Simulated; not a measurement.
`CB(C)O[SiH3]` + HCl → `CB(Cl)O[SiH3]` + CH₄ at 500 K and 1 bar (ligand exchange at a B–C bond).

Isolated molecules relaxed with PBE0-D4/def2-TZVP; ΔE leaves out vibrations. CCSD(T)/CBS adds triple-zeta CCSD(T) − MP2 to the extrapolated MP2 energy (def2 sets, frozen cores). This one scheme is used for every species. Each species was taken in one conformer, which may not be the lowest.

| species | CCSD(T)/CBS energy (Eh) | H − E (kJ/mol) | S (J/(mol·K)) |
| --- | --- | --- | --- |
| `CB(C)O[SiH3]` | -470.67451 | 337.1 | 458.6 |
| HCl | -460.38127 | 32.5 | 201.9 |
| `CB(Cl)O[SiH3]` | -890.63314 | 239.3 | 433.4 |
| CH₄ | -40.46206 | 135.6 | 206.8 |

H − E and S are ideal-gas, rigid-rotor, harmonic terms from PBE0-D4/def2-TZVP, for one conformer and one mirror image of each species. 1 Eh = 2625.50 kJ/mol, R = 8.31446 J/(mol·K).

Task: By hand: ΔE, ΔH, ΔS and ΔG.

Result: ΔE = (-890.63314) + (-40.46206) − (-470.67451) − (-460.38127) = -0.03942 Eh = -103.5 kJ/mol. Δ(H − E) = 239.3 + 135.6 − 337.1 − 32.5 = 5.3, so ΔH = -98.2 kJ/mol. ΔS = 433.4 + 206.8 − 458.6 − 201.9 = -20.3 J/(mol·K). ΔG = -98.2 − 500 × (-20.3)/1000 = -88.0 kJ/mol.

Task: By hand: the equilibrium constant, and the temperature at which ΔG would vanish if ΔH and ΔS stayed fixed.

Result: log₁₀ K = −ΔG/(RT ln 10) = 9.2. ΔG = 0 at ΔH/ΔS = 4837 K, far beyond where these terms or the molecules hold.

ΔH outweighs TΔS. A doubt of 5 kJ/mol in ΔE shifts log₁₀ K by 0.5 here. Other conformers and mirror images would add mixing entropy, several J/(mol·K) or more a flexible species. Modes under 60 cm⁻¹, often nearly free rotors, make the harmonic entropy too high. These are equilibria of isolated gas molecules and say nothing of rates. Largest T1 diagnostic: 0.012 (customary marks: 0.02 for closed shells, 0.045 for open ones).

Wall times of runs on species here (2 to 14 atoms): PBE0-D4/def2-TZVP relaxation (4 runs), 0.65 s to 5 min each; PBE0-D4/def2-TZVP vibrational analysis (4 runs), 1.5 s to 5.7 min each. They ran on 2 to 4 threads (processor not recorded). The program was a development build.
